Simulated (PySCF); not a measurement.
AlH₆O₃P, neutral, multiplicity 1.

```xyz
11

Al     0.0000     0.0000     0.7012
O      1.6435    -0.4515     0.9236
H      1.8727    -1.3088     1.2855
O     -1.2128    -1.1976     0.9236
H     -2.0698    -0.9674     1.2855
O     -0.4308     1.6491     0.9236
H      0.1971     2.2762     1.2855
P      0.0000     0.0000    -1.8375
H      0.2296    -1.2180    -2.5254
H      0.9400     0.8078    -2.5254
H     -1.1696     0.4102    -2.5254
```
Charge 0, spin multiplicity 1.

Coordinates come from a PBE0-D3(BJ)/def2-SVP optimisation. The structure was generated by enumeration; whether it is a known compound was not checked. The values are those of a single conformer.

All values below come from PBE/pcSseg-1 run with PySCF. Non-relativistic, no solvent.

Give the absolute GIAO shielding of each atom: isotropic value and principal components (ppm). (An estimate is asked for; the answer gives what the named calculation found.)


| atom | σ(iso) | σ11 | σ22 | σ33 | span |
|---|---|---|---|---|---|
| Al1 | 467.2 | 399.0 | 501.4 | 501.4 | 102.4 |
| O2 | 298.3 | 262.9 | 291.7 | 340.4 | 77.5 |
| H3 | 30.3 | 23.0 | 24.1 | 43.7 | 20.7 |
| O4 | 298.3 | 262.9 | 291.7 | 340.4 | 77.5 |
| H5 | 30.3 | 23.0 | 24.1 | 43.7 | 20.7 |
| O6 | 298.3 | 262.9 | 291.7 | 340.4 | 77.5 |
| H7 | 30.3 | 23.0 | 24.1 | 43.7 | 20.7 |
| P8 | 530.1 | 506.9 | 541.7 | 541.7 | 34.8 |
| H9 | 28.2 | 24.5 | 24.9 | 35.3 | 10.9 |
| H10 | 28.2 | 24.5 | 24.9 | 35.3 | 10.9 |
| H11 | 28.2 | 24.5 | 24.9 | 35.3 | 10.9 |
